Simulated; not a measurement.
Ti I, configuration [Ar] 3d2 4s2. All-electron calculation, non-relativistic Kohn-Sham, PBE, spin-polarised, spherical densities, point nucleus; open shells are filled with parallel spins first. Program: a radial shooting solver on a logarithmic mesh with Libxc functionals.

Normalised radial functions P(r) = r R(r), r in bohr:

| r | 3d up | 4s down | 4p up |
|---|---|---|---|
| 0.008128 | 0.0000 | 0.0383 | 0.0015 |
| 0.01232 | 0.0001 | 0.0527 | 0.0033 |
| 0.01883 | 0.0004 | 0.0688 | 0.0071 |
| 0.02877 | 0.0012 | 0.0814 | 0.0148 |
| 0.04396 | 0.0039 | 0.0801 | 0.0294 |
| 0.06718 | 0.0118 | 0.0493 | 0.0534 |
| 0.1027 | 0.0337 | -0.0215 | 0.0850 |
| 0.1569 | 0.0874 | -0.1117 | 0.1087 |
| 0.2378 | 0.1968 | -0.1456 | 0.0908 |
| 0.3634 | 0.3831 | -0.0364 | -0.0013 |
| 0.5552 | 0.6102 | 0.1730 | -0.1365 |
| 0.8484 | 0.7680 | 0.2347 | -0.1867 |
| 1.296 | 0.7326 | -0.0285 | -0.0395 |
| 1.981 | 0.5310 | -0.4095 | 0.2361 |
| 3.027 | 0.2963 | -0.5757 | 0.4556 |
| 4.589 | 0.1187 | -0.4177 | 0.4607 |
| 7.012 | 0.0272 | -0.1534 | 0.2756 |
| 10.71 | 0.0027 | -0.0239 | 0.0875 |
| 16.37 | 0.0001 | -0.0011 | 0.0124 |

3d up: eigenvalue -4.984 eV, 0 radial nodes, <r> = 1.57 bohr, 90 % of the charge inside 2.78 bohr. 4s down: eigenvalue -4.142 eV, 3 radial nodes at r = 0.0922, 0.393, 1.26 bohr, <r> = 3.63 bohr, 90 % of the charge inside 5.49 bohr. 4p up (empty): eigenvalue -1.575 eV, 2 radial nodes at r = 0.362, 1.39 bohr, <r> = 4.75 bohr, 90 % of the charge inside 7.39 bohr.

Cost: the run behind this took 0.17 s on one thread (processor not recorded).
